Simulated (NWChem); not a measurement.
```csv
,SMILES,formula,geometry optimised at
A,FC(Br)Br,CHBr2F,PBE0/def2-SVP
B,C[Si](Cl)(Cl)Cl,CH3Cl3Si,PBE0/def2-SVP
C,O=[Si]=O,SiO2,PBE0/def2-SVP
D,C=NC,C2H5N,PBE0/def2-SVP
```

**Question.** Rank by dipole moment, lowest first, as NWChem gives it at BLYP/def2-TZVPD.

**Answer.** C (0.00 D), A (1.06 D), D (1.39 D), B (1.95 D)
